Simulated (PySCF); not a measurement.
Several species in one continuum solvent.

All values: wB97X-D/pcSseg-2 (PySCF, non-relativistic), each on one gas-phase PBE0-D3(BJ)/def2-TZVP geometry that isn't relaxed in the solvent. The solvent is an IEF-PCM continuum (van der Waals radii × 1.2). Only the electrostatic response of the medium enters. Spin–orbit coupling is left out although an atom past zinc is present.

Question: Order them by E(solvent) − E(gas) in chloroform (ε = 4.711), most negative first (kJ/mol).
A. 3-bromopyridine, `BrC1=CC=CN=C1`
B. 2-bromopyridine (`Brc1ccccn1`)
C. `[CH2:1]=[CH:2][C@H:3]([CH3:4])[F:5]` with C1–C2–C3–C4 120°
D. `[N:1]#[C:2][C:3]([NH2:4])=[O:5]` with C2–C3–N4–H 180° and 0° (cyanoformamide)
E. `c1nnco1` (1,3,4-oxdiazole)
F. `[CH3:1][O:2][C:3](=[O:4])[CH:5]1[CH2:6][CH2:7]1` with C1–O2–C3–O4 0°, O2–C3–C5–C6 -148°
G. `[O:1]=[C:2]([OH:3])[c:4]1[cH:5][cH:6][cH:7][cH:8][c:9]1[F:10]` with O1–C2–O3–H 0°, O1–C2–C4–C5 6°

Answer: D (-33.5), E (-24.1), G (-22.9), F (-15.9), B (-14.9), A (-13.5), C (-10.1).

```csv
SMILES,charge,ΔE (kJ/mol),polarisation term (kJ/mol),HOMO shift (eV),dipole gas (D),dipole solvent (D),atoms
N#CC(N)=O,0,-33.5,-38.9,+0.12,4.70,5.65,7
c1nnco1,0,-24.1,-28.0,-0.04,3.30,4.07,7
O=C(O)c1ccccc1F,0,-22.9,-25.0,+0.08,2.00,2.51,15
COC(=O)C1CC1,0,-15.9,-17.6,-0.18,1.72,2.14,15
Brc1ccccn1,0,-14.9,-17.5,0.00,3.45,4.41,11
Brc1cccnc1,0,-13.5,-15.2,+0.05,2.09,2.66,11
C=C[C@H](C)F,0,-10.1,-11.3,+0.04,1.85,2.27,12
```

Over the 7 neutral species the correlation coefficient of ΔE with the squared gas-phase dipole is -0.78. The polarisation term is half the interaction of the solute with the induced surface charges.

The pairwise dispersion term of wB97X-D wasn't added to the energies; at a given geometry it leaves orbitals and properties as they are.

Run times: 14 timed runs behind this (wB97X-D/pcSseg-2 NMR shielding; inputs of 7 to 15 atoms) took 11 to 87 s of wall time each (median 76 s), on 1 to 2 threads of various AMD EPYC, Arm Neoverse and Intel Xeon processors. The hosts were shared with other jobs.
